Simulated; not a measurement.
`C/C=[CH]/[GeH3]` + H₂ → `C=[CH][GeH3]` + CH₄ at 600 K and 1 bar (hydrogenolysis of a C–C bond).

Gas-phase electronic energies from the program, PBE0-D4/def2-TZVP geometries. CCSD(T)/CBS adds triple-zeta CCSD(T) − MP2 to the extrapolated MP2 energy (def2 sets, frozen cores). This one scheme is used for every species. For Ge outer-core shells are correlated without core-valence functions, which leaves a few kJ/mol of doubt a bond. Scalar relativity is left out up to krypton.

```json
{"species": "`C/C=[CH]/[GeH3]`", "CCSD(T)/CBS energy (Eh)": "-2195.05457", "H − E (kJ/mol)": "305.7", "S (J/(mol·K))": "425.7"}
{"species": "H₂", "CCSD(T)/CBS energy (Eh)": "-1.17544", "H − E (kJ/mol)": "43.9", "S (J/(mol·K))": "150.8"}
{"species": "`C=[CH][GeH3]`", "CCSD(T)/CBS energy (Eh)": "-2155.78858", "H − E (kJ/mol)": "218.7", "S (J/(mol·K))": "371.2"}
{"species": "CH₄", "CCSD(T)/CBS energy (Eh)": "-40.46206", "H − E (kJ/mol)": "140.4", "S (J/(mol·K))": "215.7"}
```

H − E and S are ideal-gas, rigid-rotor, harmonic terms from PBE0-D4/def2-TZVP. For small species the MP2-based limit differs from directly extrapolated CCSD(T) by up to some mEh (0.8 for H₂); such offsets cancel only in part. 1 Eh = 2625.50 kJ/mol, R = 8.31446 J/(mol·K).

Q: By hand: ΔE, ΔH, ΔS and ΔG.

A: ΔE = (-2155.78858) + (-40.46206) − (-2195.05457) − (-1.17544) = -0.02063 Eh = -54.2 kJ/mol. Δ(H − E) = 218.7 + 140.4 − 305.7 − 43.9 = 9.5, so ΔH = -44.7 kJ/mol. ΔS = 371.2 + 215.7 − 425.7 − 150.8 = 10.4 J/(mol·K). ΔG = -44.7 − 600 × (10.4)/1000 = -50.9 kJ/mol.

Q: By hand: the equilibrium constant, and the temperature at which ΔG would vanish if ΔH and ΔS stayed fixed.

A: log₁₀ K = −ΔG/(RT ln 10) = 4.4. ΔH and −TΔS have one sign here, so there is no such temperature.

The number of gas molecules stays the same, so ΔS is small and ΔH decides. A doubt of 5 kJ/mol in ΔE shifts log₁₀ K by 0.4 here. These are equilibria of isolated gas molecules and say nothing of rates. Largest T1 diagnostic: 0.012 (customary marks: 0.02 for closed shells, 0.045 for open ones).

Wall-clock times of runs on species here (2 to 12 atoms): PBE0-D4/def2-TZVP relaxation (4 runs), 0.15 to 27 s each; PBE0-D4/def2-TZVP vibrational analysis (4 runs), 0.15 s to 2.7 min each. They ran on 2 to 4 threads of Arm Neoverse V1 (where recorded). Some hosts were shared, so the times are rough. The program was a development build.
